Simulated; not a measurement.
Reactions of `[CH3][Zn][NH2]`.

Program: an electronic-structure code. Geometries: PBE0-D4/def2-TZVP. ΔE: electronic, gas phase. CBS: MP2 limit from def2 TZ/QZ plus the TZ coupled-cluster correction, frozen cores. This one scheme is used for every species. Functionals use def2-TZVPP. Triplets are unrestricted, without spin–orbit coupling. def2 core potentials past Kr. For Br, Se, Te outer-core shells are correlated without core-valence functions, which leaves a few kJ/mol of doubt a bond. Scalar relativity is left out up to krypton. One conformer a species, not always the lowest.

```
                                                          reaction  CCSD(T)/CBS(def2) (eV)
                 `[CH3][Zn][NH2]` + `OCF` → `[NH2][Zn][O]CF` + CH₄                   -0.75
   `[CH3][Zn][NH2]` + `BO[SiH2]F` → `[BH2][Zn][NH2]` + `CO[SiH2]F`                    2.45
        `[CH3][Zn][NH2]` + `CSC(O)=S` → `COC(=S)SC` + `[NH2][ZnH]`                    0.78
                    `[CH3][Zn][NH2]` + HBr → `[NH2][Zn][Br]` + CH₄                       ?
      `[CH3][Zn][NH2]` + `CB[SiH2]S` → `CB[SiH2]SC` + `[NH2][ZnH]`                    0.44
                                   `[CH3][Zn][NH2]` → `C[NH][ZnH]`                    0.83
                  `[CH3][Zn][NH2]` + H₂Te → `[CH3][Zn][TeH]` + NH₃                   -1.17
`[CH3][Zn][NH2]` + `FC(F)(F)[SeH]` → `[CH3][Zn][Se]C(F)(F)F` + NH₃                   -1.12
                        `[CH3][Zn][NH2]` + H₂ → `[CH3][ZnH]` + NH₃                       ?
               `[CH3][Zn][NH2]` → `[CH2]` (triplet) + `[NH2][ZnH]`                       ?
```

Problem. Fill in the missing values. (Best estimate.)

Solution. The calculation gave: `[CH3][Zn][NH2]` + HBr → `[NH2][Zn][Br]` + CH₄: -1.77 eV; `[CH3][Zn][NH2]` + H₂ → `[CH3][ZnH]` + NH₃: +0.04 eV; `[CH3][Zn][NH2]` → `[CH2]` (triplet) + `[NH2][ZnH]`: +4.83 eV.

Largest T1 diagnostic: 0.016, for `CSC(O)=S`.

Wall-clock times of runs on species here (2 to 14 atoms): PBE0-D4/def2-TZVPP single point (23 runs), 0.05 to 14 s each on 2 to 4 threads, plus one NVIDIA H100 GPU for one of the runs; PBE0-D4/def2-TZVP vibrational analysis (21 runs), 0.15 s to 4.3 min each on 2 to 4 threads, plus one NVIDIA H100 GPU for 2 of the runs. They ran on various AMD EPYC, Arm Neoverse and Intel Xeon processors (where recorded). Some hosts and some GPUs were shared with other jobs. The program was a development build.
